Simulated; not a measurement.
Numerical settings for neutral lawrencium, [Rn] 5f14 7s2 7p1. Calculated with a radial shooting solver on a logarithmic mesh with Libxc functionals: scalar-relativistic Kohn-Sham, LDA (Slater exchange, Perdew-Wang correlation), spin-polarised, spherical densities, finite nucleus; open shells are filled with parallel spins first (spin-orbit coupling, left out, can overturn this in heavy ions); Fermi nuclear charge, rms radius 5.95 fm (estimated from 0.836 A^(1/3) + 0.57 fm). The defaults (mesh step 0.008 in ln r, mesh end at 40 bohr or more with all orbitals vanishing there, Anderson mixing 0.5 over 9 steps, residual threshold near 1e-9 with the energy settled to 1e-9 hartree or 1e-11 of itself, here a cap of 68 iterations) give E = -37474.180 hartree and 7p at -2.145 eV in 16 iterations. Run on one thread of a shared host, so times are rough (Arm Neoverse N1): 0.48 s of CPU time, 0.48 s wall, 16 iterations on 2440 mesh points. Changes against that run (0 stands for a change within the tolerance of the run):

| setting | iterations | converged | E (mhartree) | e(7p) (meV) | CPU (s) |
|---|---|---|---|---|---|
| mesh step in ln r 0.05 | 16 | yes | +0.879 | 0 | 0.11 |
| mesh step in ln r 0.03 | 16 | yes | +0.0409 | 0 | 0.16 |
| mesh step in ln r 0.02 | 16 | yes | +0.00405 | 0 | 0.22 |
| mesh end (bohr) 400 | 16 | yes | 0 | 0 | 0.49 |
| mesh end (bohr) 5 | 14 | level above zero | +382 | +8.71e+03 | 0.37 |
| residual threshold 0.001 | 10 | yes | +0.00148 | -0.407 | 0.36 |
| residual threshold 1e-13 | 27 | yes | 0 | 0 | 0.61 |
| mixing 2.5 | 15 | yes | 0 | 0 | 0.5 |
| linear mixing, mixing 0.05 | 68 | no | -129 | -38.3 | 2 |
| linear mixing, mixing 1 | 68 | no | +2.55e+06 | +2.16e+03 | 6.6 |
| mixing history 2 | 26 | yes | 0 | 0 | 0.7 |
| iteration cap 3 | 3 | no | -850 | -261 | 0.14 |

Settled on a wrong energy, with an occupied level pushed above zero by the early mesh end: mesh end (bohr) 5 (+0.382 hartree). Apart from these: no run marked as converged misses the energy by more than 1 mhartree. A mesh that ends early acts as a hard wall.
